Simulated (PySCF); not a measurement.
The numbers below are computed, except where a source is named.
**CH3Cl2Ge**

The system: CH3Cl2Ge, a small molecule (built as: Ge site whose three back bonds go to CH3, Cl, Cl); neutral, doublet. The structure, one conformer, was relaxed in the gas phase by PBE0-D3(BJ)/def2-SVP. No frequency run checks that it is a minimum.

SMILES: [CH3][Ge]([Cl])[Cl]

```csv
atom,x (Å),y (Å),z (Å)
Ge1,0.637,0.510,-0.789
C2,-0.866,-0.274,0.195
Cl3,1.524,2.039,0.477
Cl4,2.127,-1.052,-1.047
H5,-1.628,0.495,0.378
H6,-0.472,-0.650,1.151
H7,-1.290,-1.102,-0.389
```

EPR values by unrestricted B3LYP, IGLO-III on C Cl, def2-TZVP-core on Ge, pcH-1 on H (-core: s and p functions uncontracted, three tight s functions added).

Task: Predict g and the largest hyperfine couplings. Where does the spin sit?

Result: g = 2.0034, 2.0068, 2.0128. The spin sits on Ge1 (64 %, bonded to 1 C + 2 Cl) by Mulliken populations.
| atom | isotope | isotropic (MHz) | dipolar, principal values (MHz) |
| --- | --- | --- | --- |
| Ge1 | 73Ge | -346.6 | -50.8, 25.1, 25.6 |
| C2 | 13C | 88.4 | -14.6, -14.0, 28.6 |
| Cl3 | 35Cl | 21.3 | -24.7, -22.4, 47.0 |
| Cl4 | 35Cl | 21.2 | -24.6, -22.3, 47.0 |
| H6 | 1H | 36.4 | -7.7, 0.1, 7.5 |
| H5 | 1H | -10.4 | -7.7, -1.8, 9.5 |

Task: How do the isotropic couplings move with BHandHLYP?

Result: Ge1 -346.6 to -366.7 MHz, C2 88.4 to 90.3 MHz, Cl3 21.3 to 23.7 MHz, Cl4 21.2 to 23.6 MHz.

Hyperfine couplings lack scalar relativity, which matters from Cu on.

Cost: of two timed runs behind this (inputs of 7 atoms), the shorter took 2.6 min of wall time and the longer 2.8 min, on one thread of Arm Neoverse N1. The hosts were shared with other jobs, which can slow a run.
